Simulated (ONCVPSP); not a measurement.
## LDA (Perdew-Zunger) ONCV dataset for U (Z = 92), scalar-relativistic all-electron reference.

Input for ONCVPSP 4.0.1:

```
# ATOM AND REFERENCE CONFIGURATION
# atsym  z   nc   nv     iexc    psfile
  U 92.00   13    6        3      upf
#
#   n    l    f
    1    0    2.00
    2    0    2.00
    2    1    6.00
    3    0    2.00
    3    1    6.00
    3    2   10.00
    4    0    2.00
    4    1    6.00
    4    2   10.00
    4    3   14.00
    5    0    2.00
    5    1    6.00
    5    2   10.00
    5    3    3.00
    6    0    2.00
    6    1    6.00
    6    2    1.00
    7    0    1.00
    7    1    1.00
#
# PSEUDOPOTENTIAL AND OPTIMIZATION
# lmax
    3
#
#   l,   rc,      ep,       ncon, nbas, qcut
    0    2.60    0.00    4    7    5.80
    1    2.60    0.00    4    7    6.30
    2    4.00    0.00    4    8    4.70
    3    1.50    0.00    5   10   12.90
#
# LOCAL POTENTIAL
# lloc, lpopt,  rc(5),   dvloc0
    4    1    1.45    3.00
#
# VANDERBILT-KLEINMAN-BYLANDER PROJECTORs
# l, nproj, debl
    0    2    0.30
    1    2    3.90
    2    3    4.00
    3    2    2.80
#
# MODEL CORE CHARGE
# icmod, fcfact, rcfact
    0    0.00    0.00
#
# LOG DERIVATIVE ANALYSIS
# epsh1, epsh2, depsh
   -3.00    5.00    0.02
#
# OUTPUT GRID
# rlmax, drl
    6.00    0.01
#
# TEST CONFIGURATIONS
# ncnf
    4
# nvcnf
#   n    l    f
    6
    5    3    3.00
    6    0    2.00
    6    1    6.00
    6    2    1.00
    7    0    2.00
    7    1    0.00
#
    6
    5    3    3.00
    6    0    2.00
    6    1    6.00
    6    2    1.00
    7    0    1.00
    7    1    0.00
#
    6
    5    3    3.00
    6    0    2.00
    6    1    6.00
    6    2    1.00
    7    0    0.00
    7    1    0.00
#
    6
    5    3    2.00
    6    0    2.00
    6    1    6.00
    6    2    2.00
    7    0    1.00
    7    1    0.00
#
```

Command:

```bash
oncvpsp.x < U.dat > U.out
```

Output (shortened: citation, most of the input echo, consistency checks and plot data are left out):

```
ONCVPSP  (Optimized Norm-Conservinng Vanderbilt PSeudopotential)
scalar-relativistic version 4.0.1

#   n    l    f        energy (Ha)
    1    0    2.00    -4.2638798E+03
    2    0    2.00    -7.9732351E+02
    2    1    6.00    -6.6221967E+02
    3    0    2.00    -2.0133515E+02
    3    1    6.00    -1.6385668E+02
    3    2   10.00    -1.3141055E+02
    4    0    2.00    -5.1312800E+01
    4    1    6.00    -3.9075122E+01
    4    2   10.00    -2.6791612E+01
    4    3   14.00    -1.3761888E+01
    5    0    2.00    -1.1457637E+01
    5    1    6.00    -7.6644265E+00
    5    2   10.00    -3.6894463E+00
    5    3    3.00    -1.7865001E-01
    6    0    2.00    -1.8188685E+00
    6    1    6.00    -9.0983818E-01
    6    2    1.00    -1.3101328E-01
    7    0    1.00    -1.9417927E-01
    7    1    1.00    -6.9200671E-02

Reference configufation results
  iterations    26
  all-electron total energy (Ha)   -2.79649943D+04

Begin loop to  construct optimized pseudo wave functions
and semi-local pseudopoentials for all angular momenta

Calculating optimized projector #   1

 for l=   0

    Fraction of norm inside rc  0.980424
    Optimizing pswf for qcut=   5.81 a_B^-1,  ecut=  16.85 Ha
    Residual kinetic energy error=  6.72D-08 Ha

    Energy error per electron        Cutoff
         Ha          eV             Ha
         0.01000     0.27211        6.87
         0.00100     0.02721        9.63
         0.00010     0.00272       11.71
         0.00001     0.00027       13.39

Calculating optimized projector #   2

 for l=   0

    Fraction of norm inside rc  0.131417
    Optimizing pswf for qcut=   5.81 a_B^-1,  ecut=  16.85 Ha
    Residual kinetic energy error=  8.06D-08 Ha

    Energy error per electron        Cutoff
         Ha          eV             Ha
         0.01000     0.27211        5.92
         0.00100     0.02721        9.33
         0.00010     0.00272       11.79
         0.00001     0.00027       13.66

Calculating optimized projector #   1

 for l=   1

    Fraction of norm inside rc  0.897459
    Optimizing pswf for qcut=   6.30 a_B^-1,  ecut=  19.86 Ha
    Residual kinetic energy error=  5.16D-08 Ha

    Energy error per electron        Cutoff
         Ha          eV             Ha
         0.01000     0.27211        6.13
         0.00100     0.02721       10.50
         0.00010     0.00272       13.18
         0.00001     0.00027       15.37

Calculating optimized projector #   2

 for l=   1

    Fraction of norm inside rc  0.036605
    Optimizing pswf for qcut=   6.30 a_B^-1,  ecut=  19.86 Ha
    Residual kinetic energy error=  6.65D-09 Ha

    Energy error per electron        Cutoff
         Ha          eV             Ha
         0.01000     0.27211        2.54
         0.00100     0.02721        7.62
         0.00010     0.00272       11.53
         0.00001     0.00027       14.24

   Wellstate for l =  2  n = 11
     eigenvalue =   3.8690
     asymptotic potential =   4.3690
     half-point radius =  6.3344

   Wellstate for l =  2  n = 14
     eigenvalue =   7.8690
     asymptotic potential =   8.3690
     half-point radius =  6.4309

Calculating optimized projector #   1

 for l=   2

    Fraction of norm inside rc  0.788931
    Optimizing pswf for qcut=   4.70 a_B^-1,  ecut=  11.05 Ha
    Residual kinetic energy error=  8.80D-10 Ha

    Energy error per electron        Cutoff
         Ha          eV             Ha
         0.01000     0.27211        3.48
         0.00100     0.02721        4.94
         0.00010     0.00272        6.28
         0.00001     0.00027        7.36

Calculating optimized projector #   2

 for l=   2

    Fraction of norm inside rc  0.201650
    Optimizing pswf for qcut=   4.70 a_B^-1,  ecut=  11.05 Ha
    Residual kinetic energy error=  1.42D-05 Ha

    Energy error per electron        Cutoff
         Ha          eV             Ha
         0.01000     0.27211        7.67
         0.00100     0.02721        8.73
         0.00010     0.00272        9.69
         0.00001     0.00027       14.05

Calculating optimized projector #   3

 for l=   2

    Fraction of norm inside rc  0.133045
    Optimizing pswf for qcut=   4.70 a_B^-1,  ecut=  11.05 Ha
    Residual kinetic energy error=  5.93D-03 Ha

    Energy error per electron        Cutoff
         Ha          eV             Ha
         0.01000     0.27211       10.03
         0.00100     0.02721       14.24
         0.00010     0.00272       20.10
         0.00001     0.00027       32.54

   Wellstate for l =  3  n =  7
     eigenvalue =   2.6213
     asymptotic potential =   3.1213
     half-point radius =  3.4132

Calculating optimized projector #   1

 for l=   3

    Fraction of norm inside rc  0.609340
    Optimizing pswf for qcut=  12.90 a_B^-1,  ecut=  83.23 Ha
    Residual kinetic energy error=  3.24D-08 Ha

    Energy error per electron        Cutoff
         Ha          eV             Ha
         0.01000     0.27211       43.31
         0.00100     0.02721       53.81
         0.00010     0.00272       62.45
         0.00001     0.00027       69.46

Calculating optimized projector #   2

 for l=   3

    Fraction of norm inside rc  0.084037
    Optimizing pswf for qcut=  12.90 a_B^-1,  ecut=  83.23 Ha
    Residual kinetic energy error=  2.59D-07 Ha

    Energy error per electron        Cutoff
         Ha          eV             Ha
         0.01000     0.27211       42.81
         0.00100     0.02721       54.95
         0.00010     0.00272       64.83
         0.00001     0.00027       72.80

Construct Vanderbilt / Kleinmman-Bylander projectors

B matrix Hermiticity error, ll=   0
   1   2    1.6489E-04

  Orthonormal projector coefficients  6.2809E+00  1.1988E+00

B matrix Hermiticity error, ll=   1
   1   2    4.5436E-05

  Orthonormal projector coefficients  5.1874E+00  8.6287E-01

B matrix Hermiticity error, ll=   2
   1   2    1.9891E-04
   1   3   -2.4956E-04
   2   3    1.2824E-04

  Orthonormal projector coefficients  4.3324E+00  2.6093E+00  7.0369E-01

B matrix Hermiticity error, ll=   3
   1   2   -4.4946E-04

  Orthonormal projector coefficients -1.0502E+01 -2.5927E+00

Pseudoatom total energy  -51.426629

Diagnostic tests using Vanderbilt-Kleinman-Bylander pseudopotentials
  1 or more projectors used as specified by nproj input data

   l    rcore       rmatch      e in        delta e   norm test  slope test

   0   2.6119569   2.6912616  -1.8188685   0.0000008   1.0001499   1.0001389
   0   2.6119569   2.6912616  -0.1941793   0.0000007   1.0000231   1.0000188

   1   2.6119569   2.6912616  -0.9098382  -0.0000004   1.0000938   1.0000966
   1   2.6119569   2.6912616  -0.0692007   0.0000009   1.0000255   1.0000225

   2   4.0180989   4.1400971  -0.1310133  -0.0000001   1.0000134   1.0000160
run_diag: lschvkbbe ERROR   2   6   2  60  3.86898673E+00  4.30588540E+00
   2   4.0180989   4.1400971   3.8689867   0.4368987   0.0434597   0.1318639
   2   4.0180989   4.1400971   7.8689867   0.0001275   1.0001818   1.0001818

   3   1.5064398   1.5521786  -0.1786500   0.0000125   1.0001553   1.0001266
   3   1.5064398   1.5521786   2.6213500   0.0000525   1.0004702   1.0004702

 Testing for bound ghosts
   n   l    E NL Schr. Eq   E Basis Diag.   E Cutoff

   1   0       -1.818868       -1.818860     28.08
   2   0       -0.194179       -0.187158     28.08

   2   1       -0.909839       -0.909835     32.83
   3   1       -0.069200       -0.030313     32.83

   3   2       -0.131013       -0.130959     27.48

   4   3       -0.178637       -0.173112    268.99

 Testing for highly-localized positive-energy ghosts
       l    <radius>/rc     E Basis Diag.   E Cutoff

       0        0.543452        2.345825     28.08  WARNING - GHOST(+)

       1        0.999527        4.893873     32.83  WARNING - GHOST(+)

       2        0.909249        2.673550     27.48  WARNING - GHOST(+)

Test configuration 0

   n   l     f        eae           eps        diff
   1   0  2.0000-4263.87979859
   2   0  2.0000 -797.32350950
   2   1  6.0000 -662.21967426
   3   0  2.0000 -201.33514724
   3   1  6.0000 -163.85667746
   3   2 10.0000 -131.41055485
   4   0  2.0000  -51.31280021
   4   1  6.0000  -39.07512184
   4   2 10.0000  -26.79161226
   4   3 14.0000  -13.76188780
   5   0  2.0000  -11.45763723
   5   1  6.0000   -7.66442652
   5   2 10.0000   -3.68944626
   5   3  3.0000   -0.17865001   -0.17863749    1.25D-05
   6   0  2.0000   -1.81886850   -1.81886774    7.60D-07
   6   1  6.0000   -0.90983818   -0.90983857   -3.89D-07
   6   2  1.0000   -0.13101328   -0.13101335   -6.79D-08
   7   0  1.0000   -0.19417927   -0.19417852    7.47D-07
   7   1  1.0000   -0.06920067   -0.06919980    8.73D-07

    Total energies and differences
      AE_ref= -2.79649943D+04  AE_tst= -2.79649943D+04  dif=  0.00D+00
      PS_ref= -5.14266287D+01  PS_tst= -5.14266287D+01  dif=  2.42D-13
      PSP excitation error= -2.42D-13

Test configuration 1

   n   l     f        eae           eps        diff
   1   0  2.0000-4263.82817497
   2   0  2.0000 -797.27234537
   2   1  6.0000 -662.16852451
   3   0  2.0000 -201.28415046
   3   1  6.0000 -163.80568353
   3   2 10.0000 -131.35956540
   4   0  2.0000  -51.26169690
   4   1  6.0000  -39.02401233
   4   2 10.0000  -26.74050916
   4   3 14.0000  -13.71081180
   5   0  2.0000  -11.40655788
   5   1  6.0000   -7.61331793
   5   2 10.0000   -3.63826063
   5   3  3.0000   -0.12805713   -0.12667417    1.38D-03
   6   0  2.0000   -1.76709428   -1.76581524    1.28D-03
   6   1  6.0000   -0.85876513   -0.85784114    9.24D-04
   6   2  1.0000   -0.09094166   -0.09038433    5.57D-04
   7   0  2.0000   -0.16182992   -0.16152131    3.09D-04

    Total energies and differences
      AE_ref= -2.79649943D+04  AE_tst= -2.79651149D+04  dif= -1.21D-01
      PS_ref= -5.14266287D+01  PS_tst= -5.15471449D+01  dif= -1.21D-01
      PSP excitation error= -5.22D-05

Test configuration 2

   n   l     f        eae           eps        diff
   1   0  2.0000-4264.05459448
   2   0  2.0000 -797.49781503
   2   1  6.0000 -662.39401567
   3   0  2.0000 -201.50922499
   3   1  6.0000 -164.03075855
   3   2 10.0000 -131.58462493
   4   0  2.0000  -51.48686533
   4   1  6.0000  -39.24918749
   4   2 10.0000  -26.96566884
   4   3 14.0000  -13.93592607
   5   0  2.0000  -11.63162318
   5   1  6.0000   -7.83842399
   5   2 10.0000   -3.86346440
   5   3  3.0000   -0.35243424   -0.35350284   -1.07D-03
   6   0  2.0000   -1.99299471   -1.99409545   -1.10D-03
   6   1  6.0000   -1.08402123   -1.08496412   -9.43D-04
   6   2  1.0000   -0.29760595   -0.29808594   -4.80D-04
   7   0  1.0000   -0.35171872   -0.35209778   -3.79D-04

    Total energies and differences
      AE_ref= -2.79649943D+04  AE_tst= -2.79648602D+04  dif=  1.34D-01
      PS_ref= -5.14266287D+01  PS_tst= -5.12923185D+01  dif=  1.34D-01
      PSP excitation error= -1.54D-04

Test configuration 3

   n   l     f        eae           eps        diff
   1   0  2.0000-4264.31570752
   2   0  2.0000 -797.75760565
   2   1  6.0000 -662.65383266
   3   0  2.0000 -201.76837023
   3   1  6.0000 -164.28990119
   3   2 10.0000 -131.84376134
   4   0  2.0000  -51.74607511
   4   1  6.0000  -39.50839629
   4   2 10.0000  -27.22485079
   4   3 14.0000  -14.19503848
   5   0  2.0000  -11.89049945
   5   1  6.0000   -8.09729924
   5   2 10.0000   -4.12237661
   5   3  3.0000   -0.60913932   -0.61455294   -5.41D-03
   6   0  2.0000   -2.25204389   -2.25737218   -5.33D-03
   6   1  6.0000   -1.34083986   -1.34515676   -4.32D-03
   6   2  1.0000   -0.52963383   -0.53124090   -1.61D-03

    Total energies and differences
      AE_ref= -2.79649943D+04  AE_tst= -2.79644065D+04  dif=  5.88D-01
      PS_ref= -5.14266287D+01  PS_tst= -5.08371986D+01  dif=  5.89D-01
      PSP excitation error= -1.58D-03

Test configuration 4

   n   l     f        eae           eps        diff
   1   0  2.0000-4264.21677390
   2   0  2.0000 -797.66865875
   2   1  6.0000 -662.56411320
   3   0  2.0000 -201.69282461
   3   1  6.0000 -164.21431083
   3   2 10.0000 -131.76736185
   4   0  2.0000  -51.66806405
   4   1  6.0000  -39.42988136
   4   2 10.0000  -27.14624374
   4   3 14.0000  -14.11787023
   5   0  2.0000  -11.80853327
   5   1  6.0000   -8.01134377
   5   2 10.0000   -4.02686046
   5   3  2.0000   -0.46940510   -0.47967269   -1.03D-02
   6   0  2.0000   -2.10095412   -2.11874626   -1.78D-02
   6   1  6.0000   -1.16518181   -1.17502797   -9.85D-03
   6   2  2.0000   -0.33397857   -0.33673119   -2.75D-03
   7   0  1.0000   -0.37160313   -0.37567473   -4.07D-03

    Total energies and differences
      AE_ref= -2.79649943D+04  AE_tst= -2.79647641D+04  dif=  2.30D-01
      PS_ref= -5.14266287D+01  PS_tst= -5.11946814D+01  dif=  2.32D-01
      PSP excitation error= -1.74D-03
```

The run took about 6.7 s on one core of a shared server CPU.
